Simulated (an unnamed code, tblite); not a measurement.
Isomers of Ge4O9H2 (singlet), found by a short tight-binding search and relaxed with PBE-D4/def2-SVP in the unnamed code.

The xTB rows come from tblite.

Other spin states weren't relaxed.

A:

Cartesian coordinates in Å:
```
Ge 0.813 0.473 0.303
Ge -0.381 -1.079 -1.317
Ge -0.759 2.860 1.587
Ge 2.045 -2.340 0.115
O -0.732 4.377 2.216
O 2.077 -0.679 0.828
O 3.119 -3.529 0.474
O 0.801 2.003 1.147
O 0.667 -2.502 -1.034
O -2.089 1.785 1.189
O -1.616 -1.474 -2.491
O -0.794 -0.454 0.371
O 0.732 0.362 -1.519
H -1.772 0.876 0.904
H -2.111 -0.679 -2.772
```

B:

```csv
atom,x (Å),y (Å),z (Å)
Ge1,-1.949,0.278,0.815
Ge2,1.070,-0.684,0.324
Ge3,2.642,1.045,-1.778
Ge4,-0.932,-0.845,-2.144
O5,0.028,0.846,0.721
O6,-2.072,-0.093,-0.926
O7,0.335,-1.570,-0.982
O8,-2.789,1.360,1.738
O9,1.101,-1.489,1.920
O10,-1.328,-1.410,1.601
O11,-0.341,-1.165,2.519
O12,2.588,0.042,-0.269
O13,0.821,0.947,-2.223
H14,0.587,1.570,-2.941
H15,0.240,1.167,1.627
```

Problem. Estimate which lies lowest at each level, and how far above it the others are (kJ/mol).

Solution. 
| level | A | B |
| --- | --- | --- |
| GFN1-xTB | 0.0 | 447.5 |
| GFN2-xTB | 0.0 | 105.5 |
| PBE-D4/def2-TZVP | 0.0 | 377.1 |
| r2SCAN-D4/def2-TZVP | 0.0 | 429.0 |
| PBE0-D4/def2-TZVP | 0.0 | 428.0 |
Point groups (tolerance 0.1 Å): A not assigned, B not assigned. Lower isomers may exist.

Timing: 10 timed runs behind this (inputs of 15 atoms), on Intel Xeon at 2.5 GHz. Among them: PBE0-D4/def2-TZVP single point in the unnamed code (2 runs), 72 to 76 s each on 4 threads. The times give a sense of scale. The hosts were shared with other jobs. The unnamed code was a development build.
